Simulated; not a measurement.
# Cost against result

Saddle point of CH₆AlClN₂, singlet (CH₆AlClN₂ ([CH3][NH][Al]([NH2])[Cl]) → AlNHCl ([NH][Al][Cl]) + CH₅N ([CH3][NH2]) (still joined by a long Al–N bond); bonds formed: N2–H5; bonds broken: N4–H5; bonds weakened to dative contacts: Al1–N2), PBE0-D4/def2-TZVP structure:

```xyz
11
angstrom
Al -0.6101 1.1775 0.7387
N -0.3858 -0.5172 -0.1337
C 0.8430 -1.2985 -0.0350
N -0.4950 1.8263 -0.8243
H -0.3814 0.3876 -0.9581
Cl -0.8028 1.3299 2.8133
H -1.1943 -1.1189 -0.2291
H 0.9226 -2.0204 -0.8515
H 1.6986 -0.6235 -0.1052
H 0.9111 -1.8375 0.9137
H -0.5059 2.6948 -1.3288
```

Barriers are electronic and count from the start structure reached by relaxing down the imaginary mode.

Computed with an electronic-structure code (basis: as named in each row); correlated methods freeze the cores. B3LYP uses VWN-RPA correlation. Extrapolation: Hartree–Fock as exp(−7.88 √X), correlation as X^−2.97.

Times are rough, for one single point on 8 threads of a shared host (Intel Xeon Platinum 8259CL).

The estimate by CCSD(T) at an estimated basis limit (MP2 extrapolated from triple and quadruple zeta, plus CCSD(T) − MP2 in triple zeta) is 243.1 kJ/mol.

```tsv
method	basis	time (s)	barrier (kJ/mol)	method less estimate
HF	STO-3G	under 1	415.0	171.9
PBE-D4	STO-3G	under 1	228.5	-14.6
SPW92	def2-SVP	under 1	182.1	-61.0
PBE-D4	def2-SVP	under 1	200.0	-43.1
B3LYP-D4	6-31G	under 1	230.0	-13.1
PBE0-D4	def2-SVP	under 1	226.0	-17.1
SPW92	def2-TZVPP	1	193.3	-49.8
BLYP-D4	def2-TZVPP	2	222.5	-20.6
PBE-D4	def2-TZVPP	2	210.4	-32.7
B3LYP-D4	def2-TZVPP	2	240.2	-2.9
BHLYP-D4	def2-TZVPP	2	266.0	22.9
CAM-B3LYP-D4	def2-TZVPP	2	248.4	5.3
PBE0-D4	def2-TZVPP	2	233.2	-9.9
CCSD(T)	def2-SVP	2	238.9	-4.2
wB97M-V	def2-SVP	3	237.0	-6.1
r2SCAN-D4	def2-TZVPP	3	229.7	-13.4
r2SCAN0-D4	def2-TZVPP	3	244.7	1.6
PBE-QIDH	def2-TZVPP	4	243.5	0.4
B2PLYP	def2-TZVPP	4	240.3	-2.8
wB97X-V	def2-TZVPP	4	250.1	7.0
wB97M-V	def2-TZVPP	4	245.2	2.1
B97M-V	def2-TZVPP	5	246.4	3.3
RPA on PBE	def2-TZVPP	6	237.6	-5.5
MP2	def2-QZVPP	13	236.4	-6.8
CCSD(T)	def2-TZVPP	55	242.7	-0.4
```

All methods are single points on the PBE0-D4 structures.

No T1 diagnostic of these runs exceeds 0.017.

Labels in which every atom is bracketed show which atoms are joined, not bond orders.
